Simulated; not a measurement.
Consider the ligand exchange at the Si–Se bond: `C[Si](C)(C)[Se][Si](Cl)(Cl)Cl` + NH₃ → `C[Si](C)(C)N` + `Cl[Si](Cl)(Cl)[SeH]`.

Computed with an electronic-structure code on PBE0-D4/def2-TZVP structures; ΔE is electronic, products minus reactants. CCSD(T)/CBS adds triple-zeta CCSD(T) − MP2 to the extrapolated MP2 energy (def2 sets, frozen cores). This one scheme is used for every species. DFT in def2-TZVPP. For Se outer-core shells are correlated without core-valence functions, which leaves a few kJ/mol of doubt a bond. Scalar relativity is left out up to krypton. Each species was taken in one conformer, which may not be the lowest.

```json
{"level": "BHLYP-D4", "ΔE (kJ/mol)": "39.4", "difference from CCSD(T)/CBS": "-1.6"}
{"level": "ωB97M-V", "ΔE (kJ/mol)": "35.7", "difference from CCSD(T)/CBS": "-5.3"}
{"level": "PBE-QIDH", "ΔE (kJ/mol)": "38.1", "difference from CCSD(T)/CBS": "-2.9"}
{"level": "r2SCAN", "ΔE (kJ/mol)": "32.2", "difference from CCSD(T)/CBS": "-8.8"}
{"level": "PBE0", "ΔE (kJ/mol)": "30.8", "difference from CCSD(T)/CBS": "-10.2"}
{"level": "HF/def2-TZVPP", "ΔE (kJ/mol)": "10.1", "difference from CCSD(T)/CBS": "-30.9"}
{"level": "MP2/def2-TZVPP", "ΔE (kJ/mol)": "46.5", "difference from CCSD(T)/CBS": "5.5"}
{"level": "CCSD(T)/def2-TZVPP", "ΔE (kJ/mol)": "36.6", "difference from CCSD(T)/CBS": "-4.4"}
{"level": "MP2/def2-QZVPP", "ΔE (kJ/mol)": "48.4", "difference from CCSD(T)/CBS": "7.4"}
{"level": "CCSD/CBS(def2)", "ΔE (kJ/mol)": "35.1", "difference from CCSD(T)/CBS": "-5.9"}
{"level": "CCSD(T)/CBS", "ΔE (kJ/mol)": "41.0", "difference from CCSD(T)/CBS": "0"}
```

Largest T1 diagnostic among the species: 0.009.

Leaving LDA and LC-ωPBE aside and taking each functional with its dispersion term where it has one, the values, not all of them listed here, spread over 20.6 kJ/mol, from B2PLYP to revPBE-D4. LDA lies +3.8 kJ/mol from PBE without D4. In def2-TZVPP, CCSD(T) changes the Hartree–Fock value by +26.4 kJ/mol (the triples alone add +5.8 kJ/mol) and MP2 changes it by +36.4 kJ/mol.

CCSD(T)/CBS has its own doubt, a few kJ/mol and more with outer-core shells, so smaller differences from it don't rank the levels.

Wall-clock times of runs on species here (4 to 18 atoms): revPBE-D4/def2-TZVPP single point (4 runs), 0.56 to 46 s each on 2 to 8 threads, plus one NVIDIA H100 GPU for one of the runs; BHLYP-D4/def2-TZVPP single point (4 runs), 0.97 to 16 s each on 2 to 8 threads, plus one NVIDIA H100 GPU for one of the runs; CCSD(T)/def2-QZVPP single point, 10 s on 2 threads; PBE0-D4/def2-TZVP vibrational analysis (3 runs), 7.5 s to 2.5 min each on 2 to 8 threads. They ran on various AMD EPYC, Arm Neoverse and Intel Xeon processors (where recorded). Some hosts and some GPUs were shared, so the times are rough. The program was a development build.
